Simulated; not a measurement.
Reaction (SMILES): CCCCC=O → [CH2]CCC + [CH]=O (the C-C bond at the site shown breaks; other sites are not compared here)
Geometries: B3LYP-D3(BJ)/def2-TZVP minima from the program, one conformer each, not searched for the lowest.
Geometry of the first species:
```xyz
16

C     -2.8458    -0.2890    -0.3223
C     -1.4366    -0.6095    -0.8115
C     -0.3516     0.0296     0.0516
C      1.0540    -0.2890    -0.4349
C      2.1628     0.3166     0.3806
O      2.0079     1.0084     1.3534
H     -2.9965    -0.6454     0.6993
H     -3.6035    -0.7559    -0.9539
H     -3.0261     0.7885    -0.3252
H     -1.2934    -1.6951    -0.8296
H     -1.3227    -0.2713    -1.8469
H     -0.4568    -0.3033     1.0875
H     -0.4861     1.1142     0.0746
H      1.2333    -1.3722    -0.4619
H      1.2041     0.0410    -1.4716
H      3.1871     0.0795     0.0192
```
Charge 0, spin multiplicity 1.

Property: bond dissociation energy (electronic energy difference), in kcal/mol. Valence correlation only, unless marked. Open shells are spin-unrestricted. Spin-orbit coupling is left out. Non-relativistic. 

| level | program | bond dissociation energy (kcal/mol) |
|---|---|---|
| B3LYP-D3(BJ)/def2-TZVPD | unnamed code + dftd3 | 84.9 |
| BHLYP-D4/def2-TZVPD | unnamed code + dftd4 | 84.5 |
| r2SCANh/def2-TZVPD | unnamed code | 83.1 |
| CAM-B3LYP-D3(BJ)/def2-TZVPD | unnamed code + dftd3 | 86.4 |
| PBE-QIDH/def2-TZVPD | unnamed code | 89.7 |
| CCSD(T)/STO-3G | unnamed code | 92.3 |
